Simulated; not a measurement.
cis-PdMe2(SMe2)2 (C₆H₁₈PdS₂). Charge 0, multiplicity 1. Geometry PBE-D4/def2-SVP.

```xyz
27

Pd   -0.021    0.314   -0.616
C     0.301   -0.267   -2.546
H     1.377   -0.525   -2.664
H     0.041    0.493   -3.307
H    -0.313   -1.177   -2.738
C    -0.397    2.200   -1.302
H    -1.468    2.438   -1.116
H    -0.188    2.350   -2.379
H     0.238    2.907   -0.720
S    -0.503    0.878    1.714
C    -1.274    2.517    1.874
C     1.127    1.228    2.453
H    -0.701    3.280    1.311
H    -1.354    2.793    2.944
H    -2.287    2.437    1.436
H     1.645    2.025    1.885
H     1.016    1.514    3.518
H     1.708    0.289    2.379
S     0.517   -1.883    0.314
C     1.332   -2.955   -0.908
C    -1.091   -2.733    0.449
H     0.769   -2.965   -1.861
H     1.437   -3.980   -0.500
H     2.334   -2.524   -1.090
H    -1.597   -2.756   -0.535
H    -0.954   -3.759    0.846
H    -1.696   -2.137    1.158
```

In the def2 sets Pd takes a core potential, while STO-3G treats all electrons; there is no spin–orbit coupling.

Task: Estimate the orbital energies around the gap (eV) with HF/STO-3G, PBE-D4/def2-TZVP, r2SCAN-D4/def2-TZVP, PBE0-D4/def2-SVP, CAM-B3LYP-D4/def2-TZVP.

Result: 
| orbital | HF/STO-3G | PBE-D4/def2-TZVP | r2SCAN-D4/def2-TZVP | PBE0-D4/def2-SVP | CAM-B3LYP-D4/def2-TZVP |
| --- | --- | --- | --- | --- | --- |
| HOMO−13 | -12.16 | -8.97 | -9.31 | -10.37 | -11.91 |
| HOMO−12 | -11.46 | -8.88 | -9.19 | -10.27 | -11.68 |
| HOMO−11 | -11.11 | -8.66 | -8.98 | -10.00 | -11.55 |
| HOMO−10 | -11.02 | -8.54 | -8.83 | -9.84 | -11.40 |
| HOMO−9 | -10.83 | -8.48 | -8.82 | -9.82 | -11.25 |
| HOMO−8 | -9.93 | -7.77 | -8.08 | -9.04 | -10.57 |
| HOMO−7 | -9.41 | -7.12 | -7.35 | -8.32 | -9.80 |
| HOMO−6 | -8.99 | -7.06 | -7.29 | -8.31 | -9.72 |
| HOMO−5 | -6.40 | -5.58 | -5.77 | -6.69 | -8.21 |
| HOMO−4 | -5.76 | -5.46 | -5.65 | -6.61 | -7.93 |
| HOMO−3 | -5.65 | -5.24 | -5.42 | -6.47 | -7.89 |
| HOMO−2 | -4.71 | -4.98 | -5.14 | -6.33 | -7.87 |
| HOMO−1 | -4.70 | -4.82 | -4.99 | -6.21 | -7.76 |
| HOMO | -3.60 | -4.31 | -4.45 | -5.31 | -6.77 |
| LUMO | 8.31 | -0.73 | -0.52 | 0.36 | 0.98 |
| LUMO+1 | 10.08 | -0.70 | -0.45 | 0.67 | 1.28 |
| LUMO+2 | 10.82 | -0.49 | -0.24 | 0.72 | 1.47 |
| LUMO+3 | 11.32 | 0.00 | 0.53 | 1.13 | 1.53 |
| LUMO+4 | 11.78 | 0.20 | 0.80 | 1.39 | 1.73 |
| LUMO+5 | 12.36 | 0.42 | 0.83 | 1.73 | 2.25 |

Time and hardware: 5 timed runs behind this (inputs of 27 atoms) took 2.8 to 35 s of wall time each (median 13 s), on 4 threads of Arm Neoverse V1. Of these: PBE0-D4/def2-SVP single point, 9.5 s; PBE-D4/def2-TZVP single point, 13 s; r2SCAN-D4/def2-TZVP single point, 20 s; CAM-B3LYP-D4/def2-TZVP single point, 35 s. Launch command: `dft run in.yaml --threads 4 --pin off --events-out ev --progress --plain --max-ram 9574MiB`. This isn't a like-for-like benchmark. The hosts were shared, and the program was a development build.
